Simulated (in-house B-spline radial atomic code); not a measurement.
Checks on a self-consistent run for At8+, [Xe] (4f5/2)5 (4f7/2)8 (5d3/2)4 (5d5/2)5 6s1. Method: Dirac-Hartree-Fock, average of the jj configuration, Fermi nucleus of rms radius 5.53912 fm. Calculated with a B-spline radial code for spherical atoms.

| orbital | q | ε (Eh) | <1/r> | <r²> | small-component weight |
| --- | --- | --- | --- | --- | --- |
| 1s1/2 | 2 | -3547.01771 | 107.136 | 0.000325273 | 0.10609 |
| 2s1/2 | 2 | -652.85337 | 26.674 | 0.004852 | 0.02465 |
| 2p1/2 | 2 | -626.88861 | 26.5816 | 0.00340457 | 0.024714 |
| 2p3/2 | 4 | -531.21305 | 20.7902 | 0.00457738 | 0.021516 |
| 3s1/2 | 2 | -165.88966 | 9.78017 | 0.0313214 | 0.0083699 |
| 3p1/2 | 2 | -154.17827 | 9.67687 | 0.0284303 | 0.0083038 |
| 3p3/2 | 4 | -132.37794 | 8.16274 | 0.0346486 | 0.0073832 |
| 3d3/2 | 4 | -113.51505 | 8.04613 | 0.0263483 | 0.0072418 |
| 3d5/2 | 6 | -109.02067 | 7.71427 | 0.0280559 | 0.0069927 |
| 4s1/2 | 2 | -44.26613 | 4.16562 | 0.147812 | 0.002924 |
| 4p1/2 | 2 | -39.06107 | 4.05474 | 0.149251 | 0.0028264 |
| 4p3/2 | 4 | -33.53966 | 3.55517 | 0.17734 | 0.0025044 |
| 4d3/2 | 4 | -25.07188 | 3.36118 | 0.181181 | 0.0022933 |
| 4d5/2 | 6 | -24.11802 | 3.2472 | 0.19099 | 0.0022054 |
| 4f5/2 | 5 | -13.14573 | 2.94123 | 0.195812 | 0.0018524 |
| 4f7/2 | 8 | -12.92762 | 2.90053 | 0.20044 | 0.0018186 |
| 5s1/2 | 2 | -12.15666 | 1.77409 | 0.683199 | 0.00083343 |
| 5p1/2 | 2 | -10.20137 | 1.66633 | 0.757882 | 0.00075496 |
| 5p3/2 | 4 | -8.96445 | 1.4949 | 0.893945 | 0.00065884 |
| 5d3/2 | 4 | -6.01082 | 1.28595 | 1.17104 | 0.00050832 |
| 5d5/2 | 5 | -5.83583 | 1.24862 | 1.2326 | 0.00048741 |
| 6s1/2 | 1 | -4.31228 | 0.809472 | 2.9674 | 0.00023969 |

Electron-electron repulsion V_ee = 7977.1446 hartree.

Q: What total energy follows from the eigenvalues?

A: The eigenvalues count the repulsion twice, so E = Σqε - V_ee = -14909.270 - 7977.145 = -22886.415 hartree; the run printed -22886.415.

Q: Does the Dirac virial theorem hold?

A: For a point nucleus E = -2c²Σq·w, with w the small-component weight. Here Σq·w = 0.60903 and c = 137.0360, so the ratio E/(-2c²Σq·w) is 1.000547; the finite nucleus accounts for the departure from 1.

Q: What diamagnetic shielding (Lamb formula) and susceptibility (Langevin formula) do the radii give?

A: σ = (α²/3)Σq<1/r> = 680.535/(3·137.036²) = 12080 ppm, and χ = -0.79199×10⁻⁶·Σq<r²> = -21.06×10⁻⁶ cm³/mol with Σq<r²> = 26.597 bohr². Both are non-relativistic formulas without the paramagnetism of open shells; for so heavy an element the full relativistic shielding is larger by tens of per cent and can be twice as large.

Timing: the run behind this took 1.3 s of wall time on one thread (processor not recorded).
